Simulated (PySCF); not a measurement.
Isomers of C3H10O3Si2, mass 150.017 u with the commonest isotopes. Method used: PBE0/pcSseg-1 in PySCF (dipole) on a GFN2-xTB geometry, gas phase. One conformer each, none proved a minimum here; rigid rotors.

Question: Order these by dipole moment, smallest first.
A. `[CH3:1][O:2][SiH2:3][O:4][CH2:5][C:6](=[O:7])[SiH3:8]` with C1–O2–Si3–O4 -176°, O2–Si3–O4–C5 -55°, Si3–O4–C5–C6 176°, O4–C5–C6–O7 180°
B. `[CH3:1][SiH2:2][O:3][Si@@H:4]([CH3:5])[C:6](=[O:7])[OH:8]` with C1–Si2–O3–Si4 -47°, Si2–O3–Si4–C5 -131°, O3–Si4–C6–O7 7°, Si4–C6–O8–H -179°
C. `[SiH3:1][O:2][SiH:3]1[O:4][CH2:5][CH2:6][CH2:7][O:8]1` with Si1–O2–Si3–O4 70°, O2–Si3–O4–C5 -142°, Si3–O4–C5–C6 -16°, O4–C5–C6–C7 58°, C5–C6–C7–O8 -59°

Answer: B (1.23 D), C (2.64 D), A (4.51 D).

Question: Order these by rotational constant C, largest first.
A. `[CH3:1][O:2][SiH2:3][O:4][CH2:5][C:6](=[O:7])[SiH3:8]` with C1–O2–Si3–O4 -176°, O2–Si3–O4–C5 -55°, Si3–O4–C5–C6 176°, O4–C5–C6–O7 180°
B. `[CH3:1][SiH2:2][O:3][Si@@H:4]([CH3:5])[C:6](=[O:7])[OH:8]` with C1–Si2–O3–Si4 -47°, Si2–O3–Si4–C5 -131°, O3–Si4–C6–O7 7°, Si4–C6–O8–H -179°
C. `[SiH3:1][O:2][SiH:3]1[O:4][CH2:5][CH2:6][CH2:7][O:8]1` with Si1–O2–Si3–O4 70°, O2–Si3–O4–C5 -142°, Si3–O4–C5–C6 -16°, O4–C5–C6–C7 58°, C5–C6–C7–O8 -59°

Answer: C (779.2 MHz), B (707.8 MHz), A (567.9 MHz).

Question: Order these by radius of gyration √(Σ m r²/M), smallest first.
A. `[CH3:1][SiH2:2][O:3][Si@@H:4]([CH3:5])[C:6](=[O:7])[OH:8]` with C1–Si2–O3–Si4 -47°, Si2–O3–Si4–C5 -131°, O3–Si4–C6–O7 7°, Si4–C6–O8–H -179°
B. `[CH3:1][O:2][SiH2:3][O:4][CH2:5][C:6](=[O:7])[SiH3:8]` with C1–O2–Si3–O4 -176°, O2–Si3–O4–C5 -55°, Si3–O4–C5–C6 176°, O4–C5–C6–O7 180°
C. `[SiH3:1][O:2][SiH:3]1[O:4][CH2:5][CH2:6][CH2:7][O:8]1` with Si1–O2–Si3–O4 70°, O2–Si3–O4–C5 -142°, Si3–O4–C5–C6 -16°, O4–C5–C6–C7 58°, C5–C6–C7–O8 -59°

Answer: C (2.156 Å), A (2.233 Å), B (2.489 Å).

| SMILES | point group | Ia (u·Å²) | Ib (u·Å²) | Ic (u·Å²) | κ | μa (D) | μb (D) | μc (D) |
| --- | --- | --- | --- | --- | --- | --- | --- | --- |
| [SiH3]O[SiH]1OCCCO1 | – | 157.81 | 588.22 | 648.58 | -0.93 | 2.22 | 0.20 | 1.42 |
| C[SiH2]O[Si@@H](C)C(=O)O | C1 | 259.11 | 522.60 | 714.01 | -0.58 | 1.19 | 0.18 | 0.25 |
| CO[SiH2]OCC(=O)[SiH3] | C1 | 167.49 | 800.87 | 889.88 | -0.95 | 4.41 | 0.76 | 0.56 |

Run times: 3 timed runs behind this (PBE0/pcSseg-1 NMR shielding; inputs of 18 atoms) needed 38 s to 1.8 min of wall time each, on one thread of various Arm Neoverse and Intel Xeon processors. The hosts were shared with other jobs.
